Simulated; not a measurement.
Calculated with an electronic-structure code (gas phase, PBE0-D4/def2-TZVP geometries, no zero-point term in ΔE). CCSD(T)/CBS adds triple-zeta CCSD(T) − MP2 to the extrapolated MP2 energy (def2 sets, frozen cores). This one scheme is used for every species, atoms too. No spin–orbit coupling; open shells (•) take unrestricted orbitals. Spin–orbit coupling would lower the free atoms: a little for F. Bonds to Ga are less sure, by a few kJ/mol each and by 10 to 20 or more in all where they break to atoms, as the def2 sets lack core-valence functions. Scalar relativity is left out up to krypton. One conformer a species, not always the lowest.

Consider the homolysis of the F–Ga bond: `[CH3][Ga]([F])[SH]` → F• + `[CH3][Ga][SH]`•.

```
             species  MP2/def2-TZVPP energy (Eh)
`[CH3][Ga]([F])[SH]`                 -2461.41699
                  F•                   -99.60959
    `[CH3][Ga][SH]`•                 -2361.58407
```

(1) Work out ΔE.

Largest T1 diagnostic among the species: 0.014.

Results:

(1) ΔE = (-99.60959) + (-2361.58407) − (-2461.41699) = 0.22333 Eh = +6.08 eV. CCSD(T)/CBS gives +5.94 eV.

At CCSD(T), def2-SVP lies −0.37 eV from the extrapolated value and def2-TZVPP −0.20 eV: correlation converges slowly with the basis, and small sets miss more of it in the bonded molecule than in its fragments. From r2SCAN to r2SCAN0 (25 % exact exchange), in def2-TZVPP and without D4, ΔE moves by −0.21 eV: exact exchange takes away binding that semilocal exchange gives to molecules. In def2-TZVPP, CCSD(T) changes the Hartree–Fock value by +1.61 eV (the triples alone add +0.11 eV) and MP2 changes it by +1.95 eV; breaking electron pairs costs correlation energy, which Hartree–Fock lacks.

Wall-clock times of runs on species here (7 to 8 atoms): PBE0-D4/def2-TZVPP single point (2 runs), 2.4 to 2.5 s each; CCSD(T)/def2-SVP single point (2 runs), 3.7 to 4.1 s each; CCSD(T)/def2-TZVPP single point (2 runs), 54 to 82 s each; PBE0-D4/def2-TZVP relaxation (2 runs), 55 to 90 s each; PBE0-D4/def2-TZVP vibrational analysis (2 runs), 54 to 93 s each. They ran on 4 threads of Arm Neoverse V1 (where recorded). Some hosts were shared, so the times are rough. The program was a development build.
